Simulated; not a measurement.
`N#C[SiH2]C#N` + `[OH][InH][F]` → `N#C[O][InH][F]` + `N#C[SiH3]`  (substitution at a C–Si bond)

Calculated with an electronic-structure code (gas phase, PBE0-D4/def2-TZVP geometries, no zero-point term in ΔE). CCSD(T)/CBS adds triple-zeta CCSD(T) − MP2 to the extrapolated MP2 energy (def2 sets, frozen cores). This one scheme is used for every species. Functionals use def2-TZVPP. Elements past krypton have def2 core potentials. For In outer-core shells are correlated without core-valence functions, which leaves a few kJ/mol of doubt a bond. Each species was taken in one conformer, which may not be the lowest.

`N#C[SiH2]C#N`:

```xyz
7

N    -0.537    0.684    2.546
C    -0.262    0.570    1.434
Si    0.186    0.431   -0.345
C    -0.064   -1.325   -0.830
N    -0.213   -2.419   -1.158
H    -0.720    1.282   -1.137
H     1.609    0.777   -0.510
```

`[OH][InH][F]`:

```xyz
5

O    -0.352    1.392   -0.186
In    0.088   -0.500    0.117
F    -0.917   -1.052    1.686
H     0.093    1.774   -0.946
H     1.088   -1.613   -0.671
```

`N#C[O][InH][F]`:

Cartesian coordinates in Å:
```
N 1.354 2.278 0.611
C 1.059 1.158 0.627
O 0.770 -0.077 0.674
In -0.701 -1.015 -0.356
F -1.580 0.319 -1.419
H -0.903 -2.663 -0.137
```

`N#C[SiH3]`:

```xyz
6

N    -2.002   -0.111   -1.344
C    -1.048   -0.059   -0.702
Si    0.486    0.027    0.326
H     0.509    1.353    0.980
H     1.640   -0.147   -0.582
H     0.415   -1.064    1.323
```

```csv
level,ΔE (kJ/mol),difference from CCSD(T)/CBS
r2SCAN-D4,56.9,-23.2
PBE0-D4,55.1,-25.0
ωB97M-V,68.6,-11.5
B2PLYP,68.4,-11.7
PBE0,54.8,-25.3
MP2/def2-TZVPP,81.1,1.0
CCSD(T)/def2-TZVPP,73.8,-6.3
HF/def2-QZVPP,52.3,-27.8
SCS-MP2/def2-QZVPP,82.4,2.3
HF/CBS(def2),52.3,-27.8
CCSD(T)/CBS,80.1,0
```

Largest T1 diagnostic among the species: 0.017.

In def2-TZVPP, CCSD(T) changes the Hartree–Fock value by +21.5 kJ/mol (the triples alone add +1.1 kJ/mol) and MP2 changes it by +28.8 kJ/mol.

CCSD(T)/CBS has its own doubt, a few kJ/mol and more with outer-core shells, so smaller differences from it don't rank the levels.

Wall-clock times of runs on species here (5 to 7 atoms): PBE0-D4/def2-TZVPP single point (4 runs), 0.65 to 3.5 s each; wB97M-V/def2-TZVPP single point (4 runs), 2.8 to 15 s each; MP2/def2-QZVPP single point (2 runs), 9 to 18 s each; PBE0-D4/def2-TZVP vibrational analysis (3 runs), 17 s to 2.2 min each. They ran on 2 to 4 threads of various AMD EPYC and Arm Neoverse processors. The hosts were shared, so the times are rough. The program was a development build.
